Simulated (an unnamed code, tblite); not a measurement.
Removing and adding an electron: Ru(C5H4Me)(CO)2(CN) (C₉H₇NO₂Ru). Total charge 0; singlet. Geometry: r2SCAN-D4/def2-SVP. The unnamed code, gas phase; energy differences of separate SCF runs; the oxidised species was run as a doublet alone; the reduced species was run as a doublet alone.

```csv
atom,x (Å),y (Å),z (Å)
Ru1,-0.009,-0.448,0.897
C2,0.090,0.654,-1.084
C3,-0.659,1.903,-1.417
C4,1.420,0.551,-0.540
C5,1.783,-0.825,-0.445
C6,0.676,-1.598,-0.946
C7,-0.348,-0.695,-1.336
H8,-1.738,1.763,-1.260
H9,-0.499,2.181,-2.473
H10,-0.327,2.745,-0.793
H11,2.044,1.396,-0.245
H12,2.735,-1.218,-0.089
H13,0.630,-2.685,-1.013
H14,-1.331,-0.972,-1.719
C15,0.147,0.836,2.235
O16,0.271,1.657,3.033
C17,0.090,-1.837,2.145
O18,0.176,-2.714,2.885
C19,-1.991,-0.380,1.085
N20,-3.160,-0.315,1.080
```

In the def2 sets Ru takes a core potential; there is no spin–orbit coupling. The xTB rows come from tblite.

(1) Estimate orbital energies and vertical ionisation energies and electron affinities at: GFN1-xTB; GFN2-xTB; PBE-D4/def2-TZVP; r2SCAN-D4/def2-TZVP; PBE0-D4/def2-TZVP.

Answers

(1) 
| level | −HOMO (eV) | vertical IE (eV) | −LUMO (eV) | vertical EA (eV) | HOMO–LUMO gap (eV) | IE − EA (eV) | remarks |
| --- | --- | --- | --- | --- | --- | --- | --- |
| GFN1-xTB | 11.80 | 14.29 | 8.58 | 5.96 | 3.22 | 8.34 | – |
| GFN2-xTB | 10.62 | 13.23 | 7.74 | 4.95 | 2.88 | 8.28 | – |
| PBE-D4/def2-TZVP | 6.06 | 8.56 | 2.39 | 0.09 | 3.67 | 8.47 | HOMO above zero (-1 doublet) |
| r2SCAN-D4/def2-TZVP | 6.25 | 8.60 | 2.25 | 0.02 | 4.01 | 8.58 | HOMO above zero (-1 doublet) |
| PBE0-D4/def2-TZVP | 7.21 | 8.74 | 1.41 | -0.02 | 5.80 | 8.77 | HOMO above zero (-1 doublet) |

   A HOMO above zero means that the electron is unbound at that level or that self-interaction error raises the level; the energy of removing that electron tells which. Raw xTB energy differences between charge states are shifted by several eV; the methods need an empirical correction for them. Sets without diffuse functions give affinities that are too small. A negative affinity means that the extra electron isn't bound; its size then hangs on the basis.

Wall times with 20 atoms in the input: PBE-D4/def2-TZVP single point in the unnamed code (3 runs), 16 to 35 s each on 4 threads; r2SCAN-D4/def2-TZVP single point in the unnamed code (3 runs), 25 to 71 s each on 4 threads; PBE0-D4/def2-TZVP single point in the unnamed code (3 runs), 28 s to 1.8 min each on 4 threads. They ran on Arm Neoverse V2. Each time covers all that its run computed. The hosts were shared, so the times are rough. The unnamed code was a development build.
